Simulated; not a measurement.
**Abstraction of F: C2HF5O + C3H5F2 → C2HF4O + C3H5F3**

Species: C2HF5O ((difluoromethoxy)(trifluoro)methane) `FC(F)OC(F)(F)F`, singlet; C3H5F2 `C[C](F)CF`, doublet; C2HF4O `F[C](F)OC(F)F`, doublet; C3H5F3 (1,2,2-trifluoropropane) `CC(F)(F)CF`, singlet. A radical takes F: the energy is the difference in strength between two C–F bonds in different surroundings.

Shapes, held fixed at every level: PBE0-D4/def2-TZVP. Flexible molecules stand in one conformer, not always the lowest. Programs: an electronic-structure code. Electronic energies: no zero-point or thermal term.

```json
{"level": "MP2/def2-TZVPP", "kind": "perturbation theory", "ΔE (kJ/mol)": "+29.5", "less CCSD(T)/CBS estimate": "-2.4", "core time (sum over the molecules)": "–"}
{"level": "PBE-D4/def2-TZVPP", "kind": "GGA", "ΔE (kJ/mol)": "+34.5", "less CCSD(T)/CBS estimate": "+2.6", "core time (sum over the molecules)": "46 s"}
{"level": "PBE0-D4/def2-TZVPP", "kind": "global hybrid", "ΔE (kJ/mol)": "+36.5", "less CCSD(T)/CBS estimate": "+4.6", "core time (sum over the molecules)": "57 s"}
{"level": "wB97X-V/def2-TZVPP", "kind": "range-separated hybrid", "ΔE (kJ/mol)": "+34.1", "less CCSD(T)/CBS estimate": "+2.2", "core time (sum over the molecules)": "2.1 min"}
{"level": "B2PLYP/def2-TZVPP", "kind": "double hybrid", "ΔE (kJ/mol)": "+32.1", "less CCSD(T)/CBS estimate": "+0.2", "core time (sum over the molecules)": "99 s"}
{"level": "CCSD(T)/def2-TZVPP", "kind": "coupled cluster or CI", "ΔE (kJ/mol)": "+32.7", "less CCSD(T)/CBS estimate": "+0.8", "core time (sum over the molecules)": "54 min"}
{"level": "CCSD(T)/CBS estimate", "kind": "coupled cluster or CI", "ΔE (kJ/mol)": "+31.9", "less CCSD(T)/CBS estimate": "0.0", "core time (sum over the molecules)": "57 min"}
```

The highest level, CCSD(T)/CBS estimate, gives ΔE = +31.9 kJ/mol; the levels span +29.5 to +36.5. The column of differences is taken from that level and isn't an error. No measured value is set beside it here. Open shells run unrestricted. The CBS estimate extrapolates MP2 from def2-TZVPP and def2-QZVPP and adds CCSD(T) − MP2 in the triple-zeta set, cores frozen. Core time is wall time times threads, on shared x86 and Arm servers, and rough.

Time and hardware: 22 of the runs behind this (inputs of 8 to 11 atoms) took 2 s to 9.5 min of wall time each (median 8.8 s), on 2 to 4 threads of AMD EPYC 7R13 or Arm Neoverse V2 (where recorded), plus one NVIDIA H100 GPU for 2 of the runs. Among them: PBE-D4/def2-TZVPP single point (4 runs, 8 to 11 atoms), 2 to 8.1 s each on 2 to 4 threads; PBE0-D4/def2-TZVP vibrational analysis (2 runs, 10 to 11 atoms), 2 to 2.3 min each on 4 threads. Each time covers all that its run computed. Some hosts and some GPUs were shared, so the times are rough. The program was a development build.
